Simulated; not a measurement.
Species: the curium ion Cm2+. Configuration: [Rn] 5f8.

All-electron calculation, Dirac Kohn-Sham, BLYP, spin-unpolarised, spherical densities, point nucleus; open shells fill j = l - 1/2 first. Program: a radial shooting solver on a logarithmic mesh with Libxc functionals.

Energy parts (hartree):
| part | energy |
|---|---|
| total | -31367.3256 |
| kinetic | 39506.9431 |
| electron-nucleus | -81933.0627 |
| Hartree | 11578.7181 |
| exchange-correlation | -519.9241 |

Orbitals (lengths in bohr, moments of r in powers of bohr; <r^-3> diverges for s and p1/2):
| orbital | occ. | eigenvalue (hartree) | <r^-3> |
|---|---|---|---|
| 1s1/2 | 2 | -4728.227 | - |
| 2s1/2 | 2 | -897.8831 | - |
| 2p1/2 | 2 | -866.6370 | - |
| 2p3/2 | 4 | -692.2314 | 41300 |
| 3s1/2 | 2 | -230.0205 | - |
| 3p1/2 | 2 | -215.8834 | - |
| 3p3/2 | 4 | -175.2428 | 10440 |
| 3d3/2 | 4 | -153.3717 | 1866 |
| 3d5/2 | 6 | -145.3415 | 1399 |
| 4s1/2 | 2 | -60.36043 | - |
| 4p1/2 | 2 | -53.92489 | - |
| 4p3/2 | 4 | -43.10169 | 2819 |
| 4d3/2 | 4 | -33.01673 | 477.4 |
| 4d5/2 | 6 | -31.05873 | 347.8 |
| 4f5/2 | 6 | -17.77735 | 88.17 |
| 4f7/2 | 8 | -17.24879 | 82.04 |
| 5s1/2 | 2 | -13.98264 | - |
| 5p1/2 | 2 | -11.40777 | - |
| 5p3/2 | 4 | -8.71372 | 698.0 |
| 5d3/2 | 4 | -4.97315 | 99.51 |
| 5d5/2 | 6 | -4.57313 | 71.21 |
| 5f5/2 | 6 | -0.62435 | 8.482 |
| 5f7/2 | 2 | -0.57650 | 7.579 |
| 6s1/2 | 2 | -2.42077 | - |
| 6p1/2 | 2 | -1.67435 | - |
| 6p3/2 | 4 | -1.25626 | 101.3 |

The highest occupied level is 5f7/2 at -15.687 eV. For comparison, the ionisation energy in NIST's Atomic Spectra Database is 20.1 eV (semi-empirical). In exact Kohn-Sham theory the highest level is minus the ionisation energy, but local and semilocal functionals leave it too shallow, through self-interaction and a potential that decays too fast; potentials with the right tail come closer.

Beside tabulated values, note that spin-unpolarised runs miss the spin-polarisation part of the exchange energy of open shells.

Run time: the run behind this took 0.21 s of wall time on one thread (processor not recorded).
